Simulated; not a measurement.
Ionisation ladder of bromine, from Br XXIII to Br XXXV. Each ion is in the ground configuration listed by NIST, and IE = E(next ion) - E(this ion), with E = 0 for the bare nucleus. All-electron calculation, Dirac Kohn-Sham, BLYP, spin-unpolarised, spherical densities, finite nucleus; open shells fill j = l - 1/2 first; Fermi nuclear charge, rms radius 4.1629 fm. Program: a radial shooting solver on a logarithmic mesh with Libxc functionals.

species	configuration	IE, Delta-SCF (eV)	-e(HOMO) (eV)	HOMO	<r> HOMO (bohr)	IE, NIST (eV)	kind	error (eV)
Br XXIII	[Ne] 3s2 3p1	970.67	945.62	3p1/2	0.451	963	semi-emp.	+7.7
Br XXIV	[Ne] 3s2	1073.0	1049.1	3s1/2	0.462	1071	semi-emp.	+2.4
Br XXV	[Ne] 3s1	1120.5	1096.9	3s1/2	0.458	1119.2	semi-emp.	+1.4
Br XXVI	[Ne]	2733.4	2663.1	2p3/2	0.163	2731	semi-emp.	+2.0
Br XXVII	[He] 2s2 2p5	2875.6	2804.1	2p3/2	0.161	2869	semi-emp.	+6.6
Br XXVIII	[He] 2s2 2p4	3020.1	2947.5	2p3/2	0.158	3021	semi-emp.	-0.9
Br XXIX	[He] 2s2 2p3	3166.6	3093.0	2p3/2	0.156	3169	semi-emp.	-2.4
Br XXX	[He] 2s2 2p2	3372.3	3296.3	2p1/2	0.151	3361	semi-emp.	+11.3
Br XXXI	[He] 2s2 2p1	3524.9	3448.5	2p1/2	0.149	3523	semi-emp.	+1.8
Br XXXII	[He] 2s2	3744.3	3681.3	2s1/2	0.175	3735	semi-emp.	+9.3
Br XXXIII	[He] 2s1	3865.3	3806.6	2s1/2	0.174	3869.0	theory	-3.7
Br XXXIV	[He]	16390.1	16120.4	1s1/2	0.0424	16317.0	theory	+73.0
Br XXXV	1s1	16896.2	16656.0	1s1/2	0.0420	16937.1	theory	-41.0

Reference values: NIST Atomic Spectra Database (exp. = measured, semi-emp. = semi-empirical, theory = theoretical value adopted there). Errors are taken from the NIST values before rounding. The ionisation energy per charge of the ion left behind rises most, in proportion, at Br XXXIV ([He]), from 117.13 to 482.06 eV. Against the entries that are not theoretical the mean signed error is +0.2 % and the largest +0.8 %. Spin polarisation and multiplet splitting are left out, so open shells lie too high by an amount that depends on their filling.

Beside tabulated values, note that spin-unpolarised runs miss the spin-polarisation part of the exchange energy of open shells.

Timing: 13 timed runs behind this took 0.02 to 0.06 s of wall time each (median 0.04 s), on one thread (processor not recorded).
